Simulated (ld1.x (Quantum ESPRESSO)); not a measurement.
# francium (Fr): PAW pseudisation with PBE, non-relativistic reference atom.

| Quantity | Value |
| --- | --- |
| Element | francium |
| Generator | ld1.x (Quantum ESPRESSO) 7.5 |
| Type | PAW |
| Functional | PBE |
| Relativity | non-relativistic |
| Frozen core | [Rn] |
| Valence charge | 1 |
| Reference configuration | 6d0 7s1 7p0 |
| Partial waves | 7s (bound): rcut 3.50, rcutus 4.70 bohr; 7s channel at 1.05 Ry: rcut 3.50, rcutus 4.70 bohr; 7p (bound, empty): rcut 3.00, rcutus 3.75 bohr; 7p channel at 0.25 Ry: rcut 3.00, rcutus 3.75 bohr; 6d (bound, empty): rcut 4.15, rcutus 4.50 bohr; 6d channel at 0.9 Ry: rcut 4.15, rcutus 4.50 bohr |
| Local potential | all-electron potential smoothed inside 4.00 bohr (lloc = -1) |
| Core correction | a·sin(br)/r model core, default radius (ld1.x builds one for every PAW set, though the input has nlcc=.false.) |
| Augmentation charge | BESSEL, radius 3.05 bohr |

All-electron outer shells of the reference configuration (PBE, non-relativistic, ld1.x):

| shell | level (eV) | outermost node (bohr) | outermost maximum (bohr) |
| --- | --- | --- | --- |
| 6s | -22.75 | 0.99 | 1.77 |
| 6p | -12.59 | 1.05 | 2.01 |
| 7s | -1.95 | 2.39 | 5.25 |
| 7p | -0.80 | 2.86 | 6.92 |
| 6d | -0.79 | 1.26 | 3.27 |

Does the generator finish with these settings?

No. ld1.x (Quantum ESPRESSO) 7.5 stopped with "new_paw_hamiltonian: negative rho": the spherical valence density built from the smooth waves and the augmentation charge turned negative at some radius.

Cost: the run behind this lasted 0.21 s of wall time on one thread (processor not recorded).
